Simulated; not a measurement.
Program: an electronic-structure code.

input.yaml

```yaml
crystal:
  periodic: [false, false, false]
  atoms:
    - { symbol: Ga, position_ang: [-0.043157, -0.019005, -0.116488] }
    - { symbol: O, position_ang: [-0.090407, -0.057967, 1.721605] }
    - { symbol: H, position_ang: [-0.933605, -0.322461, 2.115175] }
    - { symbol: H, position_ang: [1.347724, 0.073234, -0.777981] }
    - { symbol: "N", position_ang: [-1.65082, -0.257208, -0.916556] }
    - { symbol: H, position_ang: [-2.541603, -0.218375, -0.431706] }
    - { symbol: H, position_ang: [-1.773726, -0.185547, -1.921228] }
    - { symbol: Br, position_ang: [0.258484, 2.997167, 1.649979] }
    - { symbol: H, position_ang: [0.12631, 1.542162, 1.957999] }
basis:
  gaussian: { orbitals: def2-SVP }
hamiltonian:
  xc: b3lyp
  dispersion: d4
neb:
  order_check: false
  images: 3
  f_tol: 0.05
  max_iterations: 8
  climbing: false
  final_atoms:
    - { symbol: Ga, position_ang: [0.18046627, 0.58869551, -0.14135848] }
    - { symbol: O, position_ang: [-0.1940735, -0.07589016, 1.86032732] }
    - { symbol: H, position_ang: [-1.10446809, -0.2757261, 1.5182494] }
    - { symbol: H, position_ang: [1.47917903, -0.12140424, -0.61547384] }
    - { symbol: "N", position_ang: [-1.58182633, -0.02949513, -0.40430501] }
    - { symbol: H, position_ang: [-1.71920088, -0.80903862, -1.0468829] }
    - { symbol: H, position_ang: [-2.26167086, 0.69237223, -0.64227342] }
    - { symbol: Br, position_ang: [0.18342589, 2.9014618, 0.29010551] }
    - { symbol: H, position_ang: [-0.28263154, 0.6810247, 2.46241041] }
  initial_path:
    images:
      - { positions_ang: [[-0.043157, -0.019005, -0.116488], [-0.090407, -0.057967, 1.721605], [-0.933605, -0.322461, 2.115175], [1.347724, 0.073234, -0.777981], [-1.65082, -0.257208, -0.916556], [-2.541603, -0.218375, -0.431706], [-1.773726, -0.185547, -1.921228], [0.258484, 2.997167, 1.649979], [0.12631, 1.542162, 1.957999]] }
      - { positions_ang: [[-0.01808085, -0.00761011, -0.05456111], [-0.04318483, -0.0090427, 1.93433214], [-0.91735974, -0.28669107, 2.30151856], [1.35760722, 0.04322606, -0.77700302], [-1.65682869, -0.14878749, -0.93794602], [-2.4298925, -0.54220229, -0.63970243], [-1.84912899, 0.28775032, -1.76156789], [0.171615, 2.79756334, 1.23575557], [0.08445337, 1.41779393, 1.9799732]] }
      - { positions_ang: [[0.0069953, 0.00378478, 0.00736577], [0.00403734, 0.0398816, 2.14705927], [-0.90111447, -0.25092114, 2.48786212], [1.36749044, 0.01321812, -0.77602504], [-1.66283738, -0.04036698, -0.95933603], [-2.31818199, -0.86602957, -0.84769887], [-1.92453198, 0.76104764, -1.60190779], [0.08474601, 2.59795968, 0.82153215], [0.04259673, 1.29342586, 2.00194741]] }
      - { positions_ang: [[0.09373079, 0.29624014, -0.06699636], [-0.09501808, -0.01800428, 2.00369329], [-1.00279128, -0.26332362, 2.00305576], [1.42333474, -0.05409306, -0.69574944], [-1.62233186, -0.03493105, -0.68182052], [-2.01869144, -0.8375341, -0.94729088], [-2.09310142, 0.72670994, -1.12209061], [0.13408595, 2.74971074, 0.55581883], [-0.1200174, 0.98722528, 2.23217891]] }
      - { positions_ang: [[0.18046627, 0.58869551, -0.14135848], [-0.1940735, -0.07589016, 1.86032732], [-1.10446809, -0.2757261, 1.5182494], [1.47917903, -0.12140424, -0.61547384], [-1.58182633, -0.02949513, -0.40430501], [-1.71920088, -0.80903862, -1.0468829], [-2.26167086, 0.69237223, -0.64227342], [0.18342589, 2.9014618, 0.29010551], [-0.28263154, 0.6810247, 2.46241041]] }
  n_images: 5
```

Launched with:

```bash
$ dft run input.yaml --threads 4 --pin off --max-ram 5120MiB --backend cpu --events-out ev --progress --plain --runs-dir out
```

Q: What happens when this is run?

A: The input was rejected before any iteration.

```
Error: YAML parse error: error: line 41 column 3: unknown field `n_images`, expected one of images, spring, climbing, order_check, relax_end_points, f_tol, exx_force_gate, max_iterations, max_displacement, density_extrapolation, optimiser, initial_path, freeze_fraction, magnetization_jump, magnetization_bend, levels_near_fermi, parallel_images, constraints, final_atoms
  --> <input>:41:3
   |
39 |       - { positions_ang: [[0.09373079, 0.29624014, -0.06699636], [-…
40 |       - { positions_ang: [[0.18046627, 0.58869551, -0.14135848], [-…
41 |   n_images: 5
   |   ^ unknown field `n_images`, expected one of images, spring, climbing, order_check, relax_end_points, f_tol, exx_force_gate, max_iterations, max_displacement, density_extrapolation, optimiser, initial_path, freeze_fraction, magnetization_jump, magnetization_bend, levels_near_fermi, parallel_images, constraints, final_atoms
```

Time and hardware: the B3LYP-D4/def2-SVP path search behind this (9 atoms in its input) lasted 0.02 s of wall time on 4 threads of Arm Neoverse V2. The host was shared, so the time is rough. The program was a development build.
